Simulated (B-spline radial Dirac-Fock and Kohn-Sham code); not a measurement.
Model: ΔSCF Dirac-Fock with Breit, self-energy and vacuum polarisation, finite nucleus, configuration average. Program: a radial B-spline solver. Correlation and solid-state effects are left out.

**Question.** An atom or ion in its tabulated ground configuration has these computed binding energies (the last is its least bound level). Which is it?

```
level  binding energy (eV)
    K              46426.6
   L1               9860.3
   L2               9479.8
   M1               3834.5
 M2,3               3608.4
```

**Answer.** Nd⁴⁴⁺: Z = 60 with 16 electrons, [Ne] 3s2 3p4. The hydrogen-like estimate √(E/Ry) = 58.4 for the K level lies 1.6 below Z (screening lowers it, relativity raises it); the outermost level, at 3608.4 eV, fixes the charge.

**Question.** Identify the element and charge state from the binding energies below (tabulated ground configuration; the least bound level is included).

```tsv
level	binding energy (eV)
L2	21013.6
M2	6934.3
M3	6213.6
M4	5694.9
M5	5546.8
N1	3338.4
N4,5	2704.3
```

**Answer.** Ra⁴⁹⁺: Z = 88 with 39 electrons, [Kr] 4d3.
